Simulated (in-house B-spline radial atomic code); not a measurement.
Whole-atom quantities along the 42-electron series, configuration [Kr] 4d6. Computed with a radial B-spline atomic code at the basis-set limit: non-relativistic Hartree-Fock, average of the configuration, point nuclei.

This level leaves out relativity, spin-orbit splitting included, which matters for heavy ions.

```tsv
ion	Z	E/Z² (Eh)	Σ<r²> (bohr²)	n(0)/Z³ (bohr⁻³)	Lamb diamagnetic shielding (ppm)	repulsion over attraction
Rn44+	86	-2.7855	2.5859	0.72043	9396.97	0.094989
Fr45+	87	-2.7922	2.5066	0.72072	9519.08	0.094025
Ra46+	88	-2.7988	2.4308	0.72101	9641.18	0.09308
Ac47+	89	?	?	?	?	?
Th48+	90	?	?	?	?	?
Pa49+	91	-2.8178	2.2234	0.72186	10007.5	0.090352
U50+	92	-2.8239	2.1603	0.72212	10129.6	0.089476
Np51+	93	-2.8299	2.0998	0.72239	10251.6	0.088616
Pu52+	94	-2.8358	2.0418	0.72265	10373.7	0.087772
Am53+	95	-2.8415	1.9862	0.7229	10495.8	0.086943
Cm54+	96	?	?	?	?	?
Bk55+	97	-2.8527	1.8818	0.7234	10740	0.08533
Cf56+	98	-2.8581	1.8326	0.72364	10862	0.084545
```

Task: Fill in the row of Ac47+.

Result: E/Z² (Eh): -2.8053; Σ<r²> (bohr²): 2.3585; n(0)/Z³ (bohr⁻³): 0.7213; Lamb diamagnetic shielding (ppm): 9763.27; repulsion over attraction: 0.092154.

Task: Fill in the row of Th48+.

Result: E/Z² (Eh): -2.8116; Σ<r²> (bohr²): 2.2895; n(0)/Z³ (bohr⁻³): 0.72158; Lamb diamagnetic shielding (ppm): 9885.37; repulsion over attraction: 0.091244.

Task: Fill in the row of Cm54+.

Result: E/Z² (Eh): -2.8472; Σ<r²> (bohr²): 1.9329; n(0)/Z³ (bohr⁻³): 0.72315; Lamb diamagnetic shielding (ppm): 10617.9; repulsion over attraction: 0.086129.

Task: With what power of Z does the column «Σ<r²> (bohr²)» change over this range?

Result: A fit of the logarithm of its size against log Z from Z = 86 to 98 has slope -2.64. Unscreened non-relativistic hydrogenic orbitals would give -2.

Time and hardware: 13 timed runs behind this took 0.04 to 0.14 s of wall time each (median 0.05 s), on one thread (processor not recorded).
